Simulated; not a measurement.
Program: an electronic-structure code.

The input (input.yaml):

```yaml
crystal:
  periodic: [false, false, false]
  atoms:
    - { symbol: Ta, position_ang: [-0.236281, 0.364123, 0.000549] }
    - { symbol: F, position_ang: [1.50074, 1.133927, 0.022337] }
    - { symbol: "N", position_ang: [0.224891, -0.276532, 1.828758] }
    - { symbol: H, position_ang: [-0.272742, -1.010705, 2.324345] }
    - { symbol: H, position_ang: [1.13925, -0.115281, 2.244581] }
    - { symbol: "N", position_ang: [0.261574, -0.259774, -1.823868] }
    - { symbol: H, position_ang: [-0.22916, -0.986281, -2.337277] }
    - { symbol: H, position_ang: [1.185046, -0.098427, -2.218943] }
    - { symbol: "N", position_ang: [-1.33546, 1.984301, -0.00373] }
    - { symbol: H, position_ang: [-1.680268, 2.45397, 0.829879] }
    - { symbol: H, position_ang: [-1.664588, 2.458876, -0.840876] }
    - { symbol: Cl, position_ang: [-1.968002, -1.257497, -0.025756] }
basis:
  gaussian: { orbitals: def2-SVP }
hamiltonian:
  xc: pbe0
  dispersion: d4
md:
  timestep: 0.25
  n_steps: 25
  ensemble: nve
  temperature: 1000.0
  initial_velocities: maxwell_boltzmann
  seed: 303475
  temperature_schedule: [{ n_steps: 10, end_temperature: 100.0 }]
```

Launched with:

```bash
$ dft run input.yaml --threads 4 --pin off --max-ram 5120MiB --backend cpu --events-out ev --progress --plain --runs-dir out
```

What does the program answer?

The program refused the input.

```
Error: invalid value for `md.temperature_schedule`: only applies to ensemble: nvt_langevin, nvt_nose_hoover or npt_langevin, whose set-point it moves — drop it or switch ensemble
```

Run time: the PBE0-D4/def2-SVP dynamics run behind this (12 atoms in its input) lasted 0.03 s of wall time on 4 threads of Arm Neoverse V1. The host was shared, so the time is rough. The program was a development build.
